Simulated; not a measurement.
Reactions of C₂H₁₀OSi₂ (`C[Si](C)(O)[SiH3]`).

Isolated molecules relaxed with PBE0-D4/def2-TZVP; ΔE leaves out vibrations. CCSD(T)/CBS is the MP2 limit (def2-TZVPP, def2-QZVPP) plus CCSD(T) − MP2 in def2-TZVPP, frozen cores. Functionals use def2-TZVPP. Each species was taken in one conformer, which may not be the lowest.

```tsv
reaction	ωB97X-V (eV)
`C[Si](C)(O)[SiH3]` + `N[SiH2]OBF` → `C[Si](C)(N)O` + `FBO[SiH2][SiH3]`	-0.04
`C[Si](C)(O)[SiH3]` + `[AlH2][CH2]Cl` → `[AlH2][CH2][SiH3]` + `C[Si](C)(O)Cl`	-2.20
`C[Si](C)(O)[SiH3]` + `OC1C[SiH2]1` → `C[SiH](O)[SiH3]` + `CC1(O)C[SiH2]1`	0.32
`C[Si](C)(O)[SiH3]` + `P[SiH2]Cl` → `C[Si](C)(O)P` + `[SiH3][SiH2]Cl`	-0.06
`C[Si](C)(O)[SiH3]` + `S[SiH]1CC1` → `CS[SiH]1CC1` + `C[SiH](O)[SiH3]`	0.62
```

Question: Give the CCSD(T)/CBS values in the same order. (Best estimate.)

Answer: The calculation gave: -0.04, -2.24, 0.32, -0.06, 0.64 eV.

Largest T1 diagnostic: 0.013, for `FBO[SiH2][SiH3]`.

Wall-clock times of runs on species here: PBE0-D4/def2-TZVP vibrational analysis (11 runs), 61 s to 3.8 min each. They ran on 2 to 4 threads of various Arm Neoverse and Intel Xeon processors (where recorded). Some shared hosts; development build.
